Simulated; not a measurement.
Calculated with an electronic-structure code (gas phase, PBE0-D4/def2-TZVP geometries, no zero-point term in ΔE). CBS: MP2 limit from def2 TZ/QZ plus the TZ coupled-cluster correction, frozen cores. Functionals use def2-TZVPP. B3LYP here is the variant with VWN-RPA as its local correlation; programs differ in this. def2 core potentials past Kr. For Sb outer-core shells are correlated without core-valence functions, which leaves a few kJ/mol of doubt a bond. One conformer a species, not always the lowest.

Reaction (cleavage of the Si–Sb bond): `[CH3][Sb]([NH2])[SiH3]` + `C=C=C(N)F` → `C=C=C(F)N[SiH3]` + `[CH3][SbH][NH2]`

`[CH3][Sb]([NH2])[SiH3]`:

Cartesian coordinates in Å:
```
C -1.581 -0.672 -0.716
Sb -0.602 1.160 -0.143
N 0.822 1.014 -1.606
Si 0.737 -0.002 1.741
H -2.300 -0.964 0.051
H -2.105 -0.497 -1.655
H -0.849 -1.468 -0.851
H 1.501 0.280 -1.444
H 1.328 1.883 -1.720
H 1.458 -1.183 1.181
H -0.156 -0.475 2.837
H 1.747 0.922 2.326
```

`C=C=C(N)F`:

```xyz
9

C    -1.099    1.010   -1.143
C    -0.260    0.206   -0.559
C     0.517   -0.641    0.061
N     0.700   -0.803    1.422
F     1.228   -1.547   -0.631
H    -0.784    1.964   -1.561
H    -2.154    0.763   -1.247
H     1.675   -0.816    1.691
H     0.176   -0.136    1.967
```

`C=C=C(F)N[SiH3]`:

Cartesian coordinates in Å:
```
C -0.023 1.653 1.652
C -0.638 0.778 0.912
C -1.205 -0.140 0.174
F -2.464 -0.542 0.434
N -0.637 -0.827 -0.873
Si 1.080 -0.954 -1.099
H -0.138 2.722 1.489
H 0.629 1.354 2.471
H -1.270 -1.010 -1.638
H 1.731 0.343 -1.425
H 1.681 -1.492 0.144
H 1.255 -1.885 -2.241
```

`[CH3][SbH][NH2]`:

```xyz
9

C    -0.945   -1.057    0.179
Sb   -0.131    0.783    0.934
N     0.670    1.327   -0.859
H    -1.815   -0.826   -0.435
H    -1.248   -1.696    1.009
H    -0.201   -1.575   -0.425
H     1.247   -0.012    1.605
H     1.459    0.762   -1.145
H     0.963    2.295   -0.862
```

| level | ΔE (kJ/mol) |
| --- | --- |
| PBE-D4 | -4.3 |
| r2SCAN-D4 | -16.0 |
| B3LYP-D4 | -20.1 |
| ωB97X-V | -23.5 |
| ωB97M-V | -24.4 |
| B2PLYP | -23.6 |
| PBE0 | -10.1 |
| MP2/def2-QZVPP | -23.5 |

(1) What does CCSD(T)/CBS give? (Best estimate.)

Largest T1 diagnostic among the species: 0.013.

Results:

(1) Computed: -20.0 kJ/mol. The listed levels differ from it by 15.7, 4.0, -0.1, -3.5, -4.4, -3.6, 9.9, -3.5 kJ/mol.

From PBE to PBE0 (25 % exact exchange), in def2-TZVPP and without D4, ΔE moves by −5.6 kJ/mol. In def2-TZVPP, CCSD(T) changes the Hartree–Fock value by +12.0 kJ/mol (the triples alone add +2.3 kJ/mol) and MP2 changes it by +10.8 kJ/mol.

CCSD(T)/CBS has its own doubt, a few kJ/mol and more with outer-core shells, so smaller differences from it don't rank the levels.

Wall-clock times of runs on species here (9 to 12 atoms): PBE-D4/def2-TZVPP single point (4 runs), 2.9 to 3.2 s each; B3LYP-D4/def2-TZVPP single point (4 runs), 4.8 to 6.5 s each; wB97X-V/def2-TZVPP single point (4 runs), 9 to 10 s each; wB97M-V/def2-TZVPP single point (4 runs), 13 to 15 s each; PBE0-D4/def2-TZVP relaxation (4 runs), 32 to 66 s each; CCSD(T)/def2-TZVPP single point (4 runs), 2.1 to 5.9 min each. They ran on 2 to 4 threads of Arm Neoverse V1. The hosts were shared, and the program was a development build.
